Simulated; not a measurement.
All-electron atom: Es54+ in [Kr] 4d9.

Calculated with a radial shooting solver on a logarithmic mesh with Libxc functionals: scalar-relativistic Kohn-Sham, r2SCAN, spin-polarised, spherical densities, finite nucleus; open shells are filled with parallel spins first (spin-orbit coupling, left out, can overturn this in heavy ions); meta-GGA in the generalised Kohn-Sham scheme; Fermi nuclear charge, rms radius 5.85 fm (estimated from 0.836 A^(1/3) + 0.57 fm).

Energy parts (hartree):
total: -31687.1487
kinetic: 38946.0855
electron-nucleus: -76624.2736
Hartree: 6414.3501
exchange-correlation: -423.3106

Orbitals (lengths in bohr, moments of r in powers of bohr; <r^-3> diverges for s and p1/2):
orbital  occ.  eigenvalue (hartree)  <r^-3>       <r^4>  <1/r>      <r>
1s up       1             -5215.709       -   1.313e-07  140.8  0.01220
1s down     1             -5215.709       -   1.313e-07  140.8  0.01220
2s up       1             -1087.997       -  0.00001727  33.28  0.05113
2s down     1             -1087.913       -  0.00001727  33.28  0.05113
2p up       3             -898.2413   65370  0.00001707  26.56  0.04872
2p down     3             -898.1683   65380  0.00001706  26.56  0.04872
3s up       1             -355.7893       -   0.0005849  12.29   0.1312
3s down     1             -355.7702       -   0.0005847  12.28   0.1312
3p up       3             -303.4947   16730   0.0007296  10.43   0.1366
3p down     3             -303.4703   16720   0.0007291  10.43   0.1366
3d up       5             -263.8670    1722   0.0005594  9.567   0.1246
3d down     5             -263.8076    1722   0.0005592  9.566   0.1246
4s up       1             -158.6315       -    0.009072  5.745   0.2677
4s down     1             -158.4642       -    0.009079  5.744   0.2677
4p up       3             -139.9701    5460     0.01187  5.058   0.2846
4p down     3             -139.8081    5455     0.01188  5.056   0.2847
4d up       5             -124.1872   554.1     0.01253  4.667   0.2846
4d down     4             -124.0212   553.9     0.01254  4.666   0.2847

The highest occupied level is 4d down at -3374.8 eV. The density falls to 0.001 e/bohr^3 at r = 0.81 bohr. For comparison, the ionisation energy in NIST's Atomic Spectra Database is 3370 eV (theoretical). In exact Kohn-Sham theory the highest level is minus the ionisation energy, but local and semilocal functionals leave it too shallow, through self-interaction and a potential that decays too fast; potentials with the right tail come closer. The electron density at the nucleus is 1.254e+07 e/bohr^3 (large components only). Summed over all electrons, <r^2> = 1.920 bohr^2, which gives a Langevin (diamagnetic) susceptibility term of -1.52 x 10^-6 cm^3/mol.

Timing: the calculation behind this took 0.22 s of wall time on one thread (processor not recorded).
